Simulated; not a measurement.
Results of a calculation; reference values are marked as such.
All-electron atom: Md XXVI in [Xe] 4f14 5d8.

Level of theory: Dirac Kohn-Sham, exchange-only PBE, spin-unpolarised, spherical densities, finite nucleus; open shells fill j = l - 1/2 first; Fermi nuclear charge, rms radius 5.89 fm (estimated from 0.836 A^(1/3) + 0.57 fm) (a radial shooting solver on a logarithmic mesh with Libxc functionals).

Energy parts (hartree):
| part | energy |
|---|---|
| total | -35575.2377 |
| kinetic | 46190.2724 |
| electron-nucleus | -92445.3302 |
| Hartree | 11220.1690 |
| exchange | -540.3489 |

Orbitals (lengths in bohr, moments of r in powers of bohr; <r^-3> diverges for s and p1/2):
orbital  occ.  eigenvalue (hartree)  <r^-3>       <r^4>
1s1/2       2             -5380.447       -   1.173e-07
2s1/2       2             -1061.497       -  0.00001510
2p1/2       2             -1029.407       -   8.325e-06
2p3/2       4             -803.0976   49880  0.00001881
3s1/2       2             -293.0683       -   0.0005356
3p1/2       2             -278.0089       -   0.0004442
3p3/2       4             -224.5548   12920   0.0008006
3d3/2       4             -200.8728    2320   0.0004939
3d5/2       6             -190.6819    1680   0.0005800
4s1/2       2             -95.24672       -     0.01027
4p1/2       2             -88.18727       -     0.01016
4p3/2       4             -73.48862    3624     0.01698
4d3/2       4             -62.35628   625.5     0.01672
4d5/2       6             -59.74780   439.5     0.01910
4f5/2       6             -45.12962   115.5     0.01694
4f7/2       8             -44.39213   106.7     0.01801
5s1/2       2             -38.59363       -      0.1459
5p1/2       2             -35.56454       -      0.1612
5p3/2       4             -31.31322    1071      0.2500
5d3/2       4             -26.70070   172.5      0.3130
5d5/2       4             -25.98699   121.8      0.3476
6s1/2       0             -20.44560       -       1.362
6p1/2       0             -19.10411       -       1.563
6p3/2       0             -17.49279   418.4       2.193

The highest occupied level is 5d5/2 at -707.14 eV. The electron density at the nucleus is 1.328e+07 e/bohr^3. The density falls to 0.001 e/bohr^3 at r = 1.57 bohr. Summed over all electrons, <r^2> = 10.57 bohr^2, which gives a Langevin (diamagnetic) susceptibility term of -8.37 x 10^-6 cm^3/mol.

Timing: the run behind this took 0.21 s on one thread (processor not recorded).
